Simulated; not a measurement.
In(H2S)Me3 (C₃H₁₁InS), relaxed as a singlet with RKS r2SCAN-D4/def2-SVP, starting from the GFN2-xTB geometry. Force threshold 0.02 eV/Å.

In the def2 sets In takes a core potential; there is no spin–orbit coupling.

Start:

Cartesian coordinates in Å:
```
In 0.2537 0.1477 0.3127
S -0.8272 -0.8915 -2.1316
H -1.5100 -1.7597 -1.3939
H -1.7921 0.0179 -2.0490
C 1.1254 1.9884 -0.5921
H 1.7592 2.4962 0.1346
H 0.3564 2.6860 -0.9224
H 1.7436 1.7154 -1.4471
C 1.6135 -1.5872 0.6515
H 2.3015 -1.3694 1.4688
H 2.2032 -1.7623 -0.2488
H 1.0679 -2.4980 0.8966
C -1.8109 0.1920 1.2031
H -2.2756 -0.7956 1.2195
H -2.4672 0.8794 0.6661
H -1.7415 0.5407 2.2318
```

| step | energy (eV) | largest force component (eV/Å) | SCF passes |
| --- | --- | --- | --- |
| 1 | -19292.5842 | 0.807 | 17 |
| 2 | -19292.6636 | 0.127 | 18 |
| 3 | -19292.6706 | 0.112 | 19 |
| 4 | -19292.6739 | 0.021 | 20 |
| 5 | -19292.6745 | 0.009 | 20 |
| 6 | -19292.6748 | 0.017 | 19 |
| 7 | -19292.6750 | 0.034 | 19 |
| 8 | -19292.6752 | 0.030 | 19 |
| 9 | -19292.6753 | 0.020 | 19 |

Force components are those of the run's own axes.

End:

```xyz
16

In    0.279    0.154    0.318
S    -0.819   -0.887   -2.200
H    -1.557   -1.835   -1.580
H    -1.852   -0.014   -2.208
C     1.087    1.971   -0.587
H     1.633    2.560    0.169
H     0.289    2.612   -0.996
H     1.795    1.729   -1.395
C     1.567   -1.576    0.663
H     2.175   -1.421    1.571
H     2.261   -1.728   -0.179
H     0.980   -2.497    0.809
C    -1.695    0.220    1.266
H    -2.153   -0.781    1.322
H    -2.383    0.894    0.729
H    -1.606    0.599    2.298
```

By distances, no bond broke or formed. The bond that changes most is In1–S2, from 2.87 to 2.94 Å (atoms count from 1).

The force fell under the threshold at step 5, but the optimiser went on. No frequencies were taken in this run, so the end may be a saddle point.

It took 29 s on 2 threads of AMD EPYC 7R13 on a shared host.
